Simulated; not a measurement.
Reaction (ligand exchange at a B–C bond): `CB(Cl)Cl` + H–F → `FB(Cl)Cl` + CH₄

Isolated molecules relaxed with PBE0-D4/def2-TZVP; ΔE leaves out vibrations. CCSD(T)/CBS adds triple-zeta CCSD(T) − MP2 to the extrapolated MP2 energy (def2 sets, frozen cores). This one scheme is used for every species. DFT in def2-TZVPP. B3LYP here is the variant with VWN-RPA as its local correlation; programs differ in this.

Is it downhill or uphill in electronic energy at CCSD(T)/CBS, and by how much? (Estimate.)

The calculation gave: Downhill: ΔE = -28.5 kcal/mol.

What do these levels give: BHLYP-D4, CAM-B3LYP-D4, B3LYP, r2SCAN0, MP2/def2-SVP, SCS-MP2/def2-QZVPP? (An estimate is asked.)

The calculation gave: BHLYP-D4 -31.8, CAM-B3LYP-D4 -32.2, B3LYP -32.8, r2SCAN0 -31.2, MP2/def2-SVP -35.1, SCS-MP2/def2-QZVPP -29.6 kcal/mol.

Largest T1 diagnostic among the species: 0.012.

At CCSD(T), def2-SVP lies −6.7 kcal/mol from the extrapolated value and def2-TZVPP −1.4 kcal/mol. From r2SCAN to r2SCAN0 (25 % exact exchange), in def2-TZVPP and without D4, ΔE moves by +0.7 kcal/mol. Leaving LDA and LC-ωPBE aside and taking each functional with its dispersion term where it has one, the values, not all of them listed here, spread over 4.0 kcal/mol, from B97M-V to revPBE-D4.

Wall-clock times of runs on species here (2 to 7 atoms): CCSD(T)/def2-SVP single point (4 runs), 0.15 to 1.1 s each on 2 to 4 threads; MP2/def2-QZVPP single point, 11 s on 4 threads. The processor was Arm Neoverse V1 (where recorded). Some hosts were shared, so the times are rough. The program was a development build.
